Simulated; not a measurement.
Problem. Name a neutral molecule of B, C, N, O and H with LUMO energy (ωB97M-V/def2-TZVPP) between 2.15 and 2.45 eV and HOMO–LUMO gap (ωB97M-V/def2-TZVPP) between 11.05 and 11.35 eV (PBE0-D4/def2-TZVP geometry).

Solution. `COB(N)N` (2.19 eV, 11.34 eV); `CC(C)OB(N)N` (2.18 eV, 11.30 eV). Other molecules can fit too; these were computed, each in one conformer that needn't be the lowest.

Wall time of a run on species here: PBE0-D4/def2-TZVP vibrational analysis, 1.8 min. It ran on 4 threads of Arm Neoverse V2. Shared host; development build.
